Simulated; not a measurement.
Question: Species: neutral flerovium. Configuration: [Rn] 5f14 6d10 7s2 7p2 (a chosen configuration; the ground configuration is not known). Method: Dirac Kohn-Sham, PBEsol, spin-unpolarised, spherical densities, point nucleus; open shells are shared between the two j in proportion to 2j + 1; computed with a radial shooting solver on a logarithmic mesh with Libxc functionals. Some entries of the table are withheld. Estimate them.

orbital,occ.,eigenvalue (eV),r(max) (bohr),<1/r> (bohr^-1)
1s1/2,2,-202911.7,0.004912,203.4
2s1/2,2,-41626.42,0.03309,54.75
2p1/2,2,-40305.09,0.02136,54.21
2p3/2,4,-28204.19,0.03386,29.37
3s1/2,2,-11188.78,0.09593,18.85
3p1/2,2,(1),(2),18.62
3p3/2,4,(3),(4),12.00
3d3/2,4,-6888.250,0.08414,11.90
3d5/2,6,-6402.931,0.08992,10.98
4s1/2,2,-3224.222,0.2130,7.926
4p1/2,2,-2954.449,0.2079,7.761
4p3/2,4,-2112.258,0.2519,5.519
4d3/2,4,-1728.598,0.2379,5.353
4d5/2,6,-1596.728,0.2489,5.024
4f5/2,6,-1093.780,0.2028,4.814
4f7/2,8,-1054.755,0.2075,4.692
5s1/2,2,-852.8544,0.4236,3.643
5p1/2,2,-734.0758,0.4280,3.508
5p3/2,4,-489.5299,0.5102,2.642
5d3/2,4,-327.0648,0.5257,2.442
5d5/2,6,-293.2624,0.5482,2.305
6s1/2,2,-163.0037,0.8332,1.626
6p1/2,2,-119.8516,0.8743,1.503
5f5/2,6,(5),0.5844,1.948
5f7/2,8,(6),0.5965,1.897
6p3/2,4,-66.7151,1.067,1.132
6d3/2,4,-19.4292,1.257,0.8756
7s1/2,2,-15.5894,1.879,0.6026
6d5/2,6,-15.1144,1.334,0.8086
7p1/2,0.666667,-6.6802,2.204,0.4783
7p3/2,1.33333,-2.5063,3.093,0.3172

Answer: 
(1) 3p1/2 eigenvalue (eV): -10612.40
(2) 3p1/2 r(max) (bohr): 0.08738
(3) 3p3/2 eigenvalue (eV): -7674.211
(4) 3p3/2 r(max) (bohr): 0.1115
(5) 5f5/2 eigenvalue (eV): -100.5841
(6) 5f7/2 eigenvalue (eV): -93.2213

Run time: the calculation behind this needed 0.26 s of wall time on one thread (processor not recorded).
